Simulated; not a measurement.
Reactions of C3H10Ge (`[CH3][GeH]([CH3])[CH3]`).

Computed with an electronic-structure code on PBE0-D4/def2-TZVP structures; ΔE is electronic, products minus reactants. CCSD(T)/CBS adds triple-zeta CCSD(T) − MP2 to the extrapolated MP2 energy (def2 sets, frozen cores). This one scheme is used for every species. DFT in def2-TZVPP. For Br, Ge, K, Se outer-core shells are correlated without core-valence functions, which leaves a few kJ/mol of doubt a bond. Scalar relativity is left out up to krypton. Each species was taken in one conformer, which may not be the lowest.

```csv
reaction,ωB97X-V (kJ/mol),B2PLYP (kJ/mol),r2SCAN-D4 (kJ/mol),CCSD/CBS(def2) (kJ/mol)
`[CH3][GeH]([CH3])[CH3]` + `C#C[Se]BF` → `C#[C][GeH]([CH3])[CH3]` + `C[Se]BF`,-34,-34,-31,-37
`[CH3][GeH]([CH3])[CH3]` + `BC#C` → `[BH2][GeH]([CH3])[CH3]` + `C#CC`,77,85,84,78
`[CH3][GeH]([CH3])[CH3]` + `F[Si](Cl)(Br)Br` → `[CH3][GeH]([CH3])[Br]` + `C[Si](F)(Cl)Br`,-47,-46,-46,-43
`[CH3][GeH]([CH3])[CH3]` + `C#N` → `[CH3][GeH2][CH3]` + acetonitrile,-11,-10,-13,-4
`[CH3][GeH]([CH3])[CH3]` + `[SH][K]` → `C[S][K]` + `[CH3][GeH2][CH3]`,71,71,72,75
`[CH3][GeH]([CH3])[CH3]` + `N#CCBr` → `[CH3][Ge]([CH3])([CH3])[C]#N` + `CBr`,-76,-75,-71,-78
`[CH3][GeH]([CH3])[CH3]` + `O[Si]Br` → `[CH3][Ge]([CH3])([CH3])[Br]` + `O[SiH]`,51,56,59,50
`[CH3][GeH]([CH3])[CH3]` + `[OH][Ge]([OH])([F])[Cl]` → `[CH3][GeH]([CH3])[Cl]` + `[CH3][Ge]([OH])([OH])[F]`,-42,-41,-40,-44
`[CH3][GeH]([CH3])[CH3]` + `[SiH]Br` → `[CH3][GeH2][CH3]` + `C[Si]Br`,-22,-21,-26,-20
`[CH3][GeH]([CH3])[CH3]` + `[NH2][GeH]([F])[SiH3]` → `[CH3][GeH]([CH3])[SiH3]` + `[CH3][GeH]([NH2])[F]`,-13,-13,-14,-15
```

Q: Give the CCSD(T)/CBS values in the same order. (Estimate.)

A: the program gave: -36, 80, -41, -2, 74, -78, 52, -43, -21, -15 kJ/mol.

Largest T1 diagnostic: 0.016, for `O[SiH]`.

Wall times of runs on species here (3 to 15 atoms): PBE0-D4/def2-TZVPP single point (29 runs), 0.3 to 12 s each on 2 to 4 threads, plus one NVIDIA H100 GPU for 3 of the runs; PBE0-D4/def2-TZVP vibrational analysis (22 runs), 3.6 s to 6 min each on 2 to 4 threads, plus one NVIDIA H100 GPU for 2 of the runs. They ran on various AMD EPYC, Arm Neoverse and Intel Xeon processors (where recorded). Some hosts and some GPUs were shared, and the program was a development build.
